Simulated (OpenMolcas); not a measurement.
Ti3+: moving the ligands

Ti3+ with 6 ligands (cyanide (C-bound)) in trigonal prismatic coordination (D3h) at 2.05 Å, a polar angle of 55.5° against the regular 49.1°. A charge of +0.5 e stands 2.8 Å behind each ligand. Ligand basis ANO-RCC-VDZP.

```
Program             : OpenMolcas
Method              : SS-CASPT2, IPEA 0.25 Eh, imaginary shift 0.1 Eh (closed shells correlated: 3s 3p and the ligand valence shells)
Basis               : ANO-RCC-VDZP [5s4p2d1f]
Scalar Hamiltonian  : DKH2, point nucleus
Active space        : 1 electron in 5 orbitals (3d)
State averaging     : 2S+1 = 2 even, 5 roots
Spin-orbit coupling : RASSI with atomic mean-field integrals over the reference wave functions
```

Runs around this geometry, states (labels of D3, the rotations of D3h). Energies in cm-1 above the lowest state or level, χT in cm3 K/mol.

```tsv
R (Å)	Polar angle / regular	Ground state	First state of that spin	First gap with spin-orbit (degeneracies)	χT at 300 K
1.95	1.13	2A1	2E 4520	4460 (2, 2)	0.376
2.05	1.13	2A1	2E 3760	3680 (2, 2)	0.377
2.13	1.13	2A1	2E 3140	3040 (2, 2)	0.378
2.05	1.243	2A1	2E 2960	2870 (2, 2)	0.377
```

Taking the first state of the same spin as R^-n, n = -ln(3140 / 4520) / ln(2.13 / 1.95) = 4.1 between the shortest and longest distance.

Roots that are degenerate in the reference are averaged as groups; the widest CASPT2 spread within a group is 360 cm-1 (the 2-fold group of multiplicity 2 near 4520 cm-1 above the lowest state of its run, R = 1.95, ratio = 1.13). Shifts and gaps below about the spread of the groups concerned are not significant. Over all roots computed the reference weight is 0.55 to 0.56 in R = 1.95 in ratio = 1.13, 0.56 in R = 2.05 in ratio = 1.13, 0.56 in R = 2.13 in ratio = 1.13, 0.55 to 0.56 in R = 2.05 in ratio = 1.243; a low but even weight reflects the number of correlated electrons. Ligand-to-metal charge-transfer states are missing. No π* orbital is active, which lowers the field, and the bond length is a model value, so 10Dq can be off either way by tens of per cent, and charge-transfer states below the high d-d states are missing. The least metal-like active orbital is 67 % on the metal (Löwdin) and no ligand orbital is active, so the numbers are rough (holds for R = 1.95, ratio = 1.13). The least metal-like active orbital is 77 % on the metal (Löwdin) and no ligand orbital is active, so the numbers are rough (holds for R = 2.05, ratio = 1.13). The least metal-like active orbital is 82 % on the metal (Löwdin) and no ligand orbital is active, so the numbers are rough (holds for R = 2.13, ratio = 1.13). The least metal-like active orbital is 76 % on the metal (Löwdin) and no ligand orbital is active, so the numbers are rough (holds for R = 2.05, ratio = 1.243). No measured value stands beside these numbers; the geometry is a model, was not optimised and need not be the one that this ion takes.

Timing: 4 timed runs behind this (inputs of 13 atoms) needed 2.8 to 4 min of wall time each, on one thread of Arm Neoverse V1 or Arm Neoverse V2. Launch command: `OMP_NUM_THREADS=1 MOLCAS_MEM=2457 MOLCAS_PROJECT=a pymolcas a.inp > a.log`. The hosts were shared, so the times are rough.
